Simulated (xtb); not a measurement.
xtb input (GFN1-xTB):

```bash
xtb mol.xyz --gfn 1 --sp --chrg 1 --uhf 1
```
mol.xyz:
```
3

Te     0.02798640     0.00963093     0.86948571
Br     0.82451525    -1.70908550    -0.65426019
Br    -0.86609505     1.69477669    -0.63754715
```

Output:

```
           -------------------------------------------------
          |                Calculation Setup                |
           -------------------------------------------------

           -------------------------------------------------
          |                 G F N 1 - x T B                 |
           -------------------------------------------------

        Reference                      10.1021/acs.jctc.7b00118
      * Hamiltonian:
        H0-scaling (s, p, d)           1.850000    2.250000    2.000000
        zeta-weighting                 0.000000
      * Dispersion:
        s8                             2.400000
        a1                             0.630000
        a2                             5.000000
        s9                             0.000000
      * Repulsion:
        kExp                           1.500000
        rExp                           1.000000
      * Coulomb:
        alpha                          2.000000
        third order                    atomic
        anisotropic                    false
      * Halogen bond correction:
        rad-scale                      1.300000
        damping                        0.440000

          ...................................................
          :                      SETUP                      :
          :.................................................:
          :  # basis functions                  30          :
          :  # atomic orbitals                  27          :
          :  # shells                            9          :
          :  # electrons                        19          :
          :  # halogen bonds                     0          :
          :  max. iterations                   250          :
          :  Hamiltonian                  GFN1-xTB          :
          :  restarted?                      false          :
          :  GBSA solvation                  false          :
          :  PC potential                    false          :
          :  electronic temp.          300.0000000     K    :
          :  accuracy                    1.0000000          :
          :  -> integral cutoff          0.2500000E+02      :
          :  -> integral neglect         0.1000000E-07      :
          :  -> SCF convergence          0.1000000E-05 Eh   :
          :  -> wf. convergence          0.2000000E-04 e    :
          :  Broyden damping             0.4000000          :
          :  net charge                          1          :
          :  unpaired electrons                  1          :
          ...................................................

 iter      E             dE          RMSdq      gap      omega  full diag
   1    -10.6293271 -0.106293E+02  0.101E+01    1.99       0.0  T
   2     -9.9480201  0.681307E+00  0.165E+01    2.02       1.0  T
   3    -10.9972849 -0.104926E+01  0.406E+00    2.42       1.0  T
   4    -11.0612115 -0.639266E-01  0.552E-01    2.62       1.0  T
   5    -11.0624655 -0.125394E-02  0.213E-01    2.59       1.0  T
   6    -11.0625914 -0.125915E-03  0.525E-02    2.60       1.1  T
   7    -11.0625975 -0.614978E-05  0.856E-03    2.60       6.7  T
   8    -11.0625976 -0.178982E-07  0.522E-04    2.60     110.7  T
   9    -11.0625976 -0.860805E-10  0.969E-05    2.60     595.6  T
  10    -11.0625976 -0.116600E-10  0.143E-04    2.60     402.5  T

   *** convergence criteria satisfied after 10 iterations ***

         #    Occupation            Energy/Eh            Energy/eV
      -------------------------------------------------------------
         1        2.0000           -1.4711226             -40.0313
       ...           ...                  ...                  ...
         4        2.0000           -0.8114853             -22.0816
         5        2.0000           -0.7930603             -21.5803
         6        2.0000           -0.7744279             -21.0733
         7        2.0000           -0.7455297             -20.2869
         8        2.0000           -0.7427014             -20.2099
         9        2.0000           -0.7407261             -20.1562
        10        1.0000           -0.6899328             -18.7740 (HOMO)
        11                         -0.5944925             -16.1770 (LUMO)
        12                         -0.5852771             -15.9262
        13                         -0.4071707             -11.0797
        14                         -0.4060930             -11.0504
        15                         -0.4060026             -11.0479
       ...                                ...                  ...
        27                          0.3923901              10.6775
      -------------------------------------------------------------
                  HL-Gap            0.0954403 Eh            2.5971 eV
             Fermi-level           -0.6787417 Eh          -18.4695 eV

 SCC (total)                   0 d,  0 h,  0 min,  0.007 sec
 SCC setup                      ...        0 min,  0.000 sec (  1.820%)
 Dispersion                     ...        0 min,  0.000 sec (  0.910%)
 classical contributions        ...        0 min,  0.000 sec (  0.486%)
 integral evaluation            ...        0 min,  0.002 sec ( 26.031%)
 iterations                     ...        0 min,  0.003 sec ( 36.145%)
 molecular gradient             ...        0 min,  0.002 sec ( 30.937%)
 printout                       ...        0 min,  0.000 sec (  3.436%)

         :::::::::::::::::::::::::::::::::::::::::::::::::::::
         ::                     SUMMARY                     ::
         :::::::::::::::::::::::::::::::::::::::::::::::::::::
         :: total energy             -11.041919018983 Eh    ::
         :: gradient norm              0.014736072634 Eh/a0 ::
         :: HOMO-LUMO gap              2.597061933709 eV    ::
         ::.................................................::
         :: SCC energy               -11.062597554016 Eh    ::
         :: -> electrostatic           0.162174129463 Eh    ::
         :: repulsion energy           0.022045717954 Eh    ::
         :: dispersion energy         -0.001367182921 Eh    ::
         :: halogen bond corr.         0.000000000000 Eh    ::
         :: add. restraining           0.000000000000 Eh    ::
         :: total charge               1.000000000000 e     ::
         :::::::::::::::::::::::::::::::::::::::::::::::::::::

           -------------------------------------------------
          |                Property Printout                |
           -------------------------------------------------

    * Orbital Energies and Occupations

         #    Occupation            Energy/Eh            Energy/eV
      -------------------------------------------------------------
         1        2.0000           -1.4711226             -40.0313
         2        2.0000           -1.0247978             -27.8862
         3        2.0000           -1.0202269             -27.7618
         4        2.0000           -0.8114853             -22.0816
         5        2.0000           -0.7930603             -21.5803
         6        2.0000           -0.7744279             -21.0733
         7        2.0000           -0.7455297             -20.2869
         8        2.0000           -0.7427014             -20.2099
         9        2.0000           -0.7407261             -20.1562
        10        1.0000           -0.6899328             -18.7740 (HOMO)
        11                         -0.5944925             -16.1770 (LUMO)
        12                         -0.5852771             -15.9262
        13                         -0.4071707             -11.0797
        14                         -0.4060930             -11.0504
        15                         -0.4060026             -11.0479
        16                         -0.3983400             -10.8394
Note: The following floating-point exceptions are signalling: IEEE_UNDERFLOW_FLAG IEEE_DENORMAL
normal termination of xtb
        17                         -0.3947486             -10.7417
        18                         -0.3938265             -10.7166
        19                         -0.3860992             -10.5063
        20                         -0.3716299             -10.1126
        21                         -0.3091107              -8.4113
       ...                                ...                  ...
        27                          0.3923901              10.6775
      -------------------------------------------------------------
                  HL-Gap            0.0954403 Eh            2.5971 eV
             Fermi-level           -0.6787417 Eh          -18.4695 eV

  Mulliken/CM5 charges         n(s)   n(p)   n(d)
     1Te    0.58691  0.59529   2.032  3.223  0.158
     2Br    0.20654  0.20235   1.964  4.821  0.008
     3Br    0.20654  0.20235   1.964  4.821  0.008

Wiberg/Mayer (AO) data.
largest (>0.10) Wiberg bond orders for each atom

 ---------------------------------------------------------------------------
     #   Z sym  total        # sym  WBO       # sym  WBO       # sym  WBO
 ---------------------------------------------------------------------------
     1  52 Te   2.781 --     2 Br   1.391     3 Br   1.391
     2  35 Br   1.566 --     1 Te   1.391     3 Br   0.175
     3  35 Br   1.566 --     1 Te   1.391     2 Br   0.175
 ---------------------------------------------------------------------------

Topologies differ in total number of bonds
Writing topology from bond orders to xtbtopo.mol

 dipole moment from electron density (au)
     X       Y       Z
   0.0374   0.0129   1.1629  total (Debye):    2.957

           -------------------------------------------------
          | TOTAL ENERGY              -11.041919018983 Eh   |
          | GRADIENT NORM               0.014736072634 Eh/α |
          | HOMO-LUMO GAP               2.597061933709 eV   |
           -------------------------------------------------

------------------------------------------------------------------------
------------------------------------------------------------------------
 total:
 SCF:
```
